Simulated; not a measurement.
Reactions of C2H5FTe, SMILES `CC(F)[TeH]`.

Isolated molecules relaxed with PBE0-D4/def2-TZVP; ΔE leaves out vibrations. CCSD(T)/CBS is the MP2 limit (def2-TZVPP, def2-QZVPP) plus CCSD(T) − MP2 in def2-TZVPP, frozen cores. This one scheme is used for every species. Functionals use def2-TZVPP. def2 core potentials past Kr. For Br, Ge, Se, Te outer-core shells are correlated without core-valence functions, which leaves a few kJ/mol of doubt a bond. Scalar relativity is left out up to krypton. Each species was taken in one conformer, which may not be the lowest.

```tsv
reaction	ωB97X-V (eV)	ωB97M-V (eV)	PBE0-D4 (eV)	MP2/CBS(def2) (eV)
`CC(F)[TeH]` + `O[SiH]([SiH3])S` → `CO[SiH]([SiH3])S` + `FC[TeH]`	0.55	0.58	0.58	0.68
`CC(F)[TeH]` + `[F][Ge][SH]` → `C[S][Ge][F]` + `FC[TeH]`	0.23	0.24	0.20	0.23
`CC(F)[TeH]` + `C=O` → `O=C[TeH]` + `CCF`	-0.45	-0.44	-0.54	-0.43
`CC(F)[TeH]` + H₂O → `CC(O)F` + H₂Te	-0.23	-0.19	-0.15	0.07
`CC(F)[TeH]` + CH₃NH₂ → `NC[TeH]` + `CCF`	-0.09	-0.09	-0.10	-0.10
`CC(F)[TeH]` + CH₃OH → `OC[TeH]` + `CCF`	-0.14	-0.14	-0.17	-0.13
`CC(F)[TeH]` + `N[Si](O)(O)F` → `N[Si](O)(O)[TeH]` + `CC(F)F`	0.84	0.88	0.77	1.00
`CC(F)[TeH]` + `N[PH][AlH2]` → `NP[TeH]` + `C[CH](F)[AlH2]`	-0.27	-0.33	-0.29	-0.30
`CC(F)[TeH]` + `[Se]=CBr` → `[Se]=C[TeH]` + `CC(F)Br`	-0.34	-0.34	-0.37	-0.36
`CC(F)[TeH]` + `CSC(O)[SiH3]` → `OC([SiH3])[TeH]` + `CSC(C)F`	-0.21	-0.22	-0.23	-0.25
```

Problem. Give the CCSD(T)/CBS values in the same order. (Best estimate.)

Solution. The program gave: 0.62, 0.24, -0.43, -0.03, -0.09, -0.14, 0.99, -0.26, -0.35, -0.24 eV.

Largest T1 diagnostic: 0.016, for `O=C[TeH]`.

Wall times of runs on species here (3 to 13 atoms): PBE0-D4/def2-TZVPP single point (28 runs), 0.2 to 14 s each; B97M-V/def2-TZVPP single point (25 runs), 0.55 to 26 s each; MP2/def2-QZVPP single point (23 runs), 4.9 to 96 s each; PBE0-D4/def2-TZVP vibrational analysis (25 runs), 0.8 s to 10 min each. They ran on 2 to 4 threads of various AMD EPYC, Arm Neoverse and Intel Xeon processors (where recorded). Some hosts were shared, and the program was a development build.
